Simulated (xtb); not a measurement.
C3H7O2 (SMILES COCC[O]), doublet, geometry from GFN2-xTB; GFN2-xTB in xtb.

Starting point, a job that works:

Here is a job for xtb.
```
$ xtb mol.xyz --gfn 2 --chrg 0 --uhf 1 --json

# file mol.xyz
12

C      1.99023248     0.40467319     0.01228498
O      1.12307932    -0.62263764    -0.39845659
C     -0.16768770    -0.23805746    -0.67488860
C     -1.05351121    -0.05487559     0.66183113
O     -2.24162257     0.37092892     0.35792977
H      2.00415331     1.22731933    -0.71077847
H      1.69374747     0.80150983     0.99152291
H      2.98130173    -0.03750718     0.09120019
H     -0.64115609    -1.04556706    -1.23494497
H     -0.23155284     0.70585661    -1.22781825
H     -1.01524996    -1.01885081     1.20686636
H     -0.45709912     0.71046824     1.21280186
```

It converges to -18.01649 Eh.

Edit:
```diff
-C      1.99023248     0.40467319     0.01228498
-O      1.12307932    -0.62263764    -0.39845659
-C     -0.16768770    -0.23805746    -0.67488860
-C     -1.05351121    -0.05487559     0.66183113
-O     -2.24162257     0.37092892     0.35792977
-H      2.00415331     1.22731933    -0.71077847
-H      1.69374747     0.80150983     0.99152291
-H      2.98130173    -0.03750718     0.09120019
-H     -0.64115609    -1.04556706    -1.23494497
-H     -0.23155284     0.70585661    -1.22781825
-H     -1.01524996    -1.01885081     1.20686636
-H     -0.45709912     0.71046824     1.21280186
+C     3.76099431    0.76472150    0.02321525
+O     2.12231233   -1.17661461   -0.75297383
+C    -0.31688383   -0.44986340   -1.27535462
+C    -1.99084766   -0.10369984    1.25067958
+O    -4.23605273    0.70095407    0.67638924
+H     3.78730087    2.31929740   -1.34317664
+H     3.20071884    1.51463406    1.87370675
+H     5.63384376   -0.07087830    0.17234338
+H    -1.21160941   -1.97583539   -2.33370777
+H    -0.43757145    1.33387568   -2.32024022
+H    -1.91854437   -1.92534899    2.28064689
+H    -0.86379215    1.34259039    2.29186336
```

Task: What does the program do after this edit?

Result: Coordinates in bohr were typed where the program reads ångström. The run ends without an error, but with the wrong result: -16.35731 Eh against -18.01649 Eh for the correct input (1041.2 kcal/mol). Signs: gap 0.15 eV in place of 10.85 eV; gradient norm 0.165 Eh/bohr in place of 0.000 Eh/bohr.

Edit:
```diff
-$ xtb mol.xyz --gfn 2 --chrg 0 --uhf 1 --json
+$ xtb mol.xyz --gfn 2 --chrg 0 --uhf 1 --iterations 3 --json
```

Task: Predict the outcome of the edited job.

Result: --iterations 3 is too few SCF cycles. The run doesn't converge: `-1- scf: Self consistent charge iterator did not converge`.

Edit:
```diff
 # file mol.xyz
-12
+11
-H      2.98130173    -0.03750718     0.09120019
```

Task: What happens when this is run?

Result: The line of atom 8 (H) was lost. The run ends without an error, but with the wrong result: -17.42055 Eh against -18.01649 Eh for the correct input (374.0 kcal/mol). Signs: gap 0.44 eV in place of 10.85 eV; gradient norm 0.080 Eh/bohr in place of 0.000 Eh/bohr.

Edit:
```diff
-H     -0.45709912     0.71046824     1.21280186
+H    -0.87458758    0.17472756    0.82712235
```

Task: What does the program do after this edit?

Result: Atom 12 was placed far too close to atom 4. The run ends without an error, but with the wrong result: -14.82002 Eh against -18.01649 Eh for the correct input (3.20 Eh). Signs: gap 9.69 eV in place of 10.85 eV; gradient norm 16.239 Eh/bohr in place of 0.000 Eh/bohr.
